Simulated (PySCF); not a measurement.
A calculated (r2SCAN0, PySCF 2.14, aug-cc-pVTZ-X2C, the spin-free X2C one-electron Hamiltonian (Gaussian nucleus)) atom or ion has these occupied shells.

```json
{"shell": "1s α", "electrons": "1", "orbital energy (eV)": "-103955.3", "rms radius, mean of both spins (bohr)": "0.0163"}
{"shell": "1s β", "electrons": "1", "orbital energy (eV)": "-103955.3", "rms radius, mean of both spins (bohr)": "0.0163"}
{"shell": "2s α", "electrons": "1", "orbital energy (eV)": "-19168.7", "rms radius, mean of both spins (bohr)": "0.0661"}
{"shell": "2s β", "electrons": "1", "orbital energy (eV)": "-19168.7", "rms radius, mean of both spins (bohr)": "0.0661"}
{"shell": "2p α", "electrons": "3", "orbital energy (eV)": "-16267.9", "rms radius, mean of both spins (bohr)": "0.0617"}
{"shell": "2p β", "electrons": "3", "orbital energy (eV)": "-16267.9", "rms radius, mean of both spins (bohr)": "0.0617"}
{"shell": "3s α", "electrons": "1", "orbital energy (eV)": "-4788.0", "rms radius, mean of both spins (bohr)": "0.168"}
{"shell": "3s β", "electrons": "1", "orbital energy (eV)": "-4788.0", "rms radius, mean of both spins (bohr)": "0.168"}
{"shell": "3p α", "electrons": "3", "orbital energy (eV)": "-3963.3", "rms radius, mean of both spins (bohr)": "0.173"}
{"shell": "3p β", "electrons": "3", "orbital energy (eV)": "-3963.2", "rms radius, mean of both spins (bohr)": "0.173"}
{"shell": "3d α", "electrons": "5", "orbital energy (eV)": "-3145.6", "rms radius, mean of both spins (bohr)": "0.158"}
{"shell": "3d β", "electrons": "5", "orbital energy (eV)": "-3145.6", "rms radius, mean of both spins (bohr)": "0.158"}
{"shell": "4s α", "electrons": "1", "orbital energy (eV)": "-1193.6", "rms radius, mean of both spins (bohr)": "0.365"}
{"shell": "4s β", "electrons": "1", "orbital energy (eV)": "-1193.6", "rms radius, mean of both spins (bohr)": "0.365"}
{"shell": "4p α", "electrons": "3", "orbital energy (eV)": "-920.08", "rms radius, mean of both spins (bohr)": "0.391"}
{"shell": "4p β", "electrons": "3", "orbital energy (eV)": "-920.07", "rms radius, mean of both spins (bohr)": "0.391"}
{"shell": "4d α", "electrons": "5", "orbital energy (eV)": "-611.63", "rms radius, mean of both spins (bohr)": "0.412"}
{"shell": "4d β", "electrons": "5", "orbital energy (eV)": "-611.62", "rms radius, mean of both spins (bohr)": "0.412"}
{"shell": "4f α", "electrons": "7", "orbital energy (eV)": "-284.70", "rms radius, mean of both spins (bohr)": "0.420"}
{"shell": "4f β", "electrons": "7", "orbital energy (eV)": "-284.69", "rms radius, mean of both spins (bohr)": "0.420"}
{"shell": "5s α", "electrons": "1", "orbital energy (eV)": "-254.58", "rms radius, mean of both spins (bohr)": "0.778"}
{"shell": "5s β", "electrons": "1", "orbital energy (eV)": "-254.55", "rms radius, mean of both spins (bohr)": "0.778"}
{"shell": "5p α", "electrons": "3", "orbital energy (eV)": "-171.77", "rms radius, mean of both spins (bohr)": "0.874"}
{"shell": "5p β", "electrons": "3", "orbital energy (eV)": "-171.75", "rms radius, mean of both spins (bohr)": "0.874"}
{"shell": "5d α", "electrons": "5", "orbital energy (eV)": "-75.934", "rms radius, mean of both spins (bohr)": "1.06"}
{"shell": "5d β", "electrons": "5", "orbital energy (eV)": "-75.904", "rms radius, mean of both spins (bohr)": "1.06"}
{"shell": "6s α", "electrons": "1", "orbital energy (eV)": "-40.531", "rms radius, mean of both spins (bohr)": "1.79"}
{"shell": "6s β", "electrons": "1", "orbital energy (eV)": "-40.422", "rms radius, mean of both spins (bohr)": "1.79"}
{"shell": "6p α", "electrons": "3", "orbital energy (eV)": "-21.035", "rms radius, mean of both spins (bohr)": "2.19"}
{"shell": "6p β", "electrons": "3", "orbital energy (eV)": "-20.988", "rms radius, mean of both spins (bohr)": "2.19"}
{"shell": "7p α", "electrons": "2", "orbital energy (eV)": "-2.618", "rms radius, mean of both spins (bohr)": "6.61"}
```

Task: Name the element and its charge.

Result: Ra (radium, neutral), in [Rn] 7p2, high-spin 3P determinant (an excited configuration).
